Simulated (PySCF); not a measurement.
# Mayer bond orders and bond lengths

Species: [W(CHO)(CO)5]-, C6HO6W (charge -1 and singlet state).
Cartesian coordinates in Å at the PBE0-D3(BJ)/def2-SVP level; atoms count from 1:
```
atom  x, y, z in Å
W1     0.0037    0.0012   -0.3079
C2     0.0016   -0.0140    1.9745
O3    -0.9555   -0.0320    2.7227
H4     1.0258   -0.0049    2.4879
C5    -0.0283    0.0077   -2.3337
O6    -0.0480    0.0076   -3.4940
C7     2.0491    0.0167   -0.3181
O8     3.2042    0.0217   -0.3195
C9    -2.0559   -0.0179   -0.2374
O10   -3.2059   -0.0285   -0.2077
C11   -0.0206    2.0370   -0.0703
O12   -0.0316    3.1725    0.1378
C13    0.0157   -2.0365   -0.0930
O14    0.0262   -3.1743    0.1017
```

Bond orders from the PBE0/pcSseg-1 (def2-TZVP on W) density (PySCF). Isolated species at its PBE0-D3(BJ)/def2-SVP geometry, gas phase. Atoms past krypton carry effective core potentials; spin–orbit coupling is left out. The pcSseg-1 basis has no diffuse functions, a weakness for an anion.

Problem. Give the Mayer order of every bond, beside its length.

Solution. 
```
   bond  length (Å)  Mayer order
  W1–C2       2.282        0.681
  W1–C5       2.026        1.132
  W1–C7       2.045        1.052
  W1–C9       2.061        0.973
 W1–C11       2.050        1.016
 W1–C13       2.049        1.017
  C2–O3       1.215        1.845
  C2–H4       1.146        0.869
  C5–O6       1.160        2.057
  C7–O8       1.155        2.097
 C9–O10       1.150        2.131
C11–O12       1.154        2.103
C13–O14       1.154        2.103
```

By pair of heavy elements: C–W: lowest W1–C2 (0.681, 2.282 Å), highest W1–C5 (1.132, 2.026 Å). C–O: lowest C2–O3 (1.845, 1.215 Å), highest C9–O10 (2.131, 1.150 Å).

Problem. Sum the orders of all bonds at each heavy atom with more than one neighbour.

Solution. W1 5.871, C2 3.395, C5 3.189, C7 3.149, C9 3.104, C11 3.119, C13 3.120. Orders between atoms that aren't bonded are not in these sums.

Mayer orders depend on the basis set.

The PBE0/pcSseg-1 W:def2-TZVP NMR shielding run behind this (14 atoms in its input) took 49 s of wall time on one thread of AMD EPYC 9B45, with a peak memory of 1.4 GiB. The host was shared with other jobs, which can slow a run.
